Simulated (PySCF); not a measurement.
CF3CH(OH)CH3, C₃H₅F₃O.
Cartesian coordinates in Å at the PBE0-D3(BJ)/def2-SVP level; atoms count from 1:
```
atom  x, y, z in Å
C1     1.3476   -0.0046   -0.4001
C2    -0.1202    0.3419   -0.3111
O3    -0.2518    1.5783    0.3236
C4    -0.9045   -0.7169    0.4543
F5    -0.9396   -1.8705   -0.2175
F6    -2.1734   -0.3071    0.6247
F7    -0.4001   -0.9598    1.6613
H8     1.4935   -0.9811   -0.8814
H9     1.8672    0.7646   -0.9867
H10    1.7842   -0.0294    0.6082
H11   -0.5655    0.3475   -1.3270
H12   -1.1892    1.7989    0.3671
```

Computed with core-valence-separated Tamm–Dancoff BHandHLYP/aug-pcX-1 (pcseg-1 on H) in PySCF, non-relativistic, gas phase, PBE0-D3(BJ)/def2-SVP geometry. BHandHLYP without relativity tends to put these K edges a few eV too low, so spacings mean more than positions.

Q: What does the F 1s absorption edge look like?

A: 
| E (eV) | f | core hole on | main final orbital |
| --- | --- | --- | --- |
| 687.16 | 0.0140 | F6 | LUMO (31 %) |
| 687.31 | 0.0217 | F7 | LUMO (31 %) |
| 687.44 | 0.0221 | F5 | spread |
| 687.88 | 0.0316 | F6 | LUMO (35 %) |
| 687.98 | 0.0180 | F5 | LUMO (52 %) |
| 688.25 | 0.0189 | F7 | LUMO+2 (44 %) |
| 688.45 | 0.0047 | F7 | LUMO+1 (54 %) |
| 688.57 | 0.0057 | F6 | LUMO+3 (70 %) |
| 688.62 | 0.0068 | F5 | LUMO+1 (69 %) |
| 688.79 | 0.0109 | F5/F6 | LUMO+2 (2 roots, f summed) |
| 688.88 | 0.0035 | F7 | LUMO+3 (49 %) |
| 688.98 | 0.0159 | F5/F6/F7 | LUMO/LUMO+1 (3 roots, f summed) |

The first line with a tenth or more of the strongest one's intensity is at 687.16 eV (f = 0.014), with the hole on F6 (fluorine of a CF3 group). The strongest listed is at 687.88 eV (f = 0.032; F6).

Q: Give energies, oscillator strengths and core holes at the O K edge.

A: 
```tsv
E (eV)	f	core hole on	main final orbital
532.65	0.0196	O3	LUMO (46 %)
534.56	0.0331	O3	spread
534.86	0.0158	O3	spread
535.19	0.0052	O3	LUMO+2 (53 %)
535.65	0.0071	O3	LUMO+3 (47 %)
535.98	0.0057	O3	LUMO+4 (36 %)
536.43	0.0052	O3	spread
```

The first line with a tenth or more of the strongest one's intensity is at 532.65 eV (f = 0.020), with the hole on O3 (alcohol oxygen). The strongest listed is at 534.56 eV (f = 0.033; O3).

Q: Give energies, oscillator strengths and core holes at the C K edge.

A: 
```csv
E (eV),f,core hole on,main final orbital
285.74,0.0095,C1,LUMO (44 %)
286.50,0.0522,C1,"spread (2 roots, f summed)"
286.92,0.0112,C1,spread
287.36,0.0322,C2,LUMO (67 %)
287.43,0.0050,C1,spread
287.94,0.0158,C1,spread
288.06,0.0026,C1,LUMO+3 (41 %)
288.14,0.0330,C2,spread
288.27,0.0030,C1,LUMO+5 (39 %)
288.50,0.0002,C1,LUMO+6 (48 %)
288.88,0.0208,C1,spread
289.06,0.0101,C2,LUMO+1 (59 %)
289.13,0.0020,C1,LUMO+7 (37 %)
289.29,0.0042,C1,spread
```

The first line with a tenth or more of the strongest one's intensity is at 285.74 eV (f = 0.009), with the hole on C1 (methyl carbon). The strongest listed is at 286.50 eV (f = 0.052, sum of 2; C1).

Roots within 0.03 eV whose holes lie on the same, on equivalent or on shared atoms are summed into one line, and the highest roots are left out, as the search may have cut off their partners. Final orbitals are the ground state's empty Kohn–Sham orbitals.

Q: What length of transition dipole belongs to the line at 687.88 eV?

A: From f = (2/3) ΔE |μ|² in atomic units, with ΔE = 25.279 Eh and f = 0.0316: |μ| = 0.043 au = 0.11 D.

The ionisation thresholds weren't computed; near and above them a finite basis only mimics Rydberg series and continuum.

The run took about 30 s of CPU time (one thread, shared machine).

One conformer stands for the species.
